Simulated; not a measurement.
Problem. Name a neutral molecule of C, O, Si and H with HOMO energy (PBE/def2-TZVPP) between -6.30 and -6.00 eV and LUMO energy (B3LYP/def2-TZVPP) between -1.25 and -0.95 eV (PBE0-D4/def2-TZVP geometry).

Solution. `C[SiH]1[SiH2]O[SiH2]1` (-6.08 eV, -0.97 eV); `O=C=C[SiH3]` (-6.05 eV, -1.18 eV); `O=CC[SiH3]` (-6.12 eV, -1.16 eV); `O=C=C([SiH3])[SiH3]` (-6.20 eV, -1.08 eV); `[SiH3][SiH]1OC[SiH2]1` (-6.22 eV, -0.97 eV). Other molecules can fit too; these were computed, each in one conformer that needn't be the lowest.

B3LYP here is the variant with VWN-RPA as its local correlation; programs differ in this.

Wall-clock times of runs on species here: PBE0-D4/def2-TZVP vibrational analysis (3 runs), 99 s to 2.8 min each. They ran on 2 to 4 threads of Arm Neoverse V1 (where recorded). Some shared hosts; development build.
